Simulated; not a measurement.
The numbers below are computed, except where a source is named.
Ionisation of the lawrencium ion Lr2+, [Rn] 5f14 7s1, to [Rn] 5f14 as the strength of local exchange is varied. Code: a radial shooting solver on a logarithmic mesh with Libxc functionals. Model: non-relativistic Kohn-Sham, Slater X-alpha exchange (alpha = 2/3 is LDA exchange), no correlation, spin-polarised, spherical densities, point nucleus; open shells are filled with parallel spins first (spin-orbit coupling, left out, can overturn this in heavy ions); relativity is left out, which matters for an element this heavy.

| alpha | E(Lr2+) (hartree) | exchange (hartree) | IE (eV) | -e of the level emptied (eV) | <r> of it (bohr) |
|---|---|---|---|---|---|
| 0.59 | -33482.1537 | -443.3805 | 17.400 | 14.642 (7s) | 3.600 |
| 0.667 | -33540.0705 | -502.1449 | 17.925 | 15.210 (7s) | 3.547 |
| 0.701 | -33565.6772 | -528.1586 | 18.160 | 15.464 (7s) | 3.525 |
| 0.705 | -33568.6911 | -531.2217 | 18.187 | 15.494 (7s) | 3.522 |
| 0.843 | -33672.8414 | -637.2392 | 19.154 | 16.546 (7s) | 3.433 |

NIST Atomic Spectra Database: 21.80 eV (theoretical). The central value is not met in this range of alpha. Relativity is left out here, which matters for elements this heavy.

Run times: 10 timed runs behind this took 0.27 to 0.3 s of wall time each (median 0.28 s), on one thread (processor not recorded).
